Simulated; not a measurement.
Values are calculated unless marked as measured or tabulated.
Species: Pa4+. Configuration: [Hg] 5f1 6p5 7p1 (not the ground configuration).

Level of theory: scalar-relativistic Kohn-Sham, r2SCAN, spin-polarised, spherical densities, finite nucleus; open shells are filled with parallel spins first (spin-orbit coupling, left out, can overturn this in heavy ions); meta-GGA in the generalised Kohn-Sham scheme; Fermi nuclear charge, rms radius 5.6995 fm (a radial shooting solver on a logarithmic mesh with Libxc functionals).

Energy parts (hartree):
| part | energy |
|---|---|
| total | -27190.1017 |
| kinetic | 31798.5415 |
| electron-nucleus | -68529.0374 |
| Hartree | 10001.8522 |
| exchange-correlation | -461.4579 |

Orbitals (lengths in bohr, moments of r in powers of bohr; <r^-3> diverges for s and p1/2):
orbital,occ.,eigenvalue (hartree),<1/r>,<r>,<r^2>,<r^-3>
1s up,1,-4154.944,120.2,0.01388,0.0002702,-
1s down,1,-4154.941,120.2,0.01388,0.0002702,-
2s up,1,-776.3090,28.35,0.05826,0.004040,-
2s down,1,-776.3085,28.35,0.05826,0.004040,-
2p up,3,-647.8863,23.82,0.05413,0.003592,45370
2p down,3,-647.8845,23.82,0.05413,0.003592,45370
3s up,1,-197.0196,10.47,0.1502,0.02584,-
3s down,1,-197.0136,10.47,0.1502,0.02584,-
3p up,3,-161.1320,9.190,0.1542,0.02761,10980
3p down,3,-161.1254,9.190,0.1542,0.02761,10980
3d up,5,-129.3080,8.528,0.1403,0.02300,1229
3d down,5,-129.3026,8.528,0.1403,0.02300,1229
4s up,1,-51.36274,4.558,0.3258,0.1197,-
4s down,1,-51.35736,4.558,0.3258,0.1197,-
4p up,3,-39.58869,4.028,0.3502,0.1392,2867
4p down,3,-39.58410,4.027,0.3502,0.1392,2867
4d up,5,-27.46903,3.635,0.3640,0.1525,292.1
4d down,5,-27.46372,3.635,0.3640,0.1524,292.0
4f up,7,-14.57994,3.286,0.3623,0.1539,64.65
4f down,7,-14.57222,3.286,0.3622,0.1538,64.66
5s up,1,-12.61425,2.036,0.6835,0.5218,-
5s down,1,-12.59195,2.037,0.6832,0.5213,-
5p up,3,-9.00499,1.764,0.7677,0.6610,660.9
5p down,3,-8.97833,1.766,0.7669,0.6595,662.3
5d up,5,-5.10332,1.463,0.9027,0.9249,55.03
5d down,5,-5.06657,1.467,0.8999,0.9189,55.40
5f up,1,-1.59424,0.9621,1.350,2.152,5.896
5f down,0,-1.53114,0.9725,1.337,2.109,6.059
6s up,1,-3.24209,0.8963,1.469,2.399,-
6s down,1,-3.17107,0.8949,1.474,2.418,-
6p up,3,-2.29349,0.7479,1.731,3.337,127.4
6p down,2,-2.22715,0.7433,1.739,3.367,125.4
7p up,1,-0.93667,0.3457,3.648,14.64,28.19

The highest occupied level is 7p up at -25.488 eV. The configuration is held as typed, so some empty levels lie below it. The spin density at the nucleus is -5.719 e/bohr^3 (1s -2.688, 2s 1.223, 3s -1.219, 4s 5.704, 5s -8.260, 6s -0.479).

Timing: the calculation behind this took 0.39 s of wall time on one thread (processor not recorded).
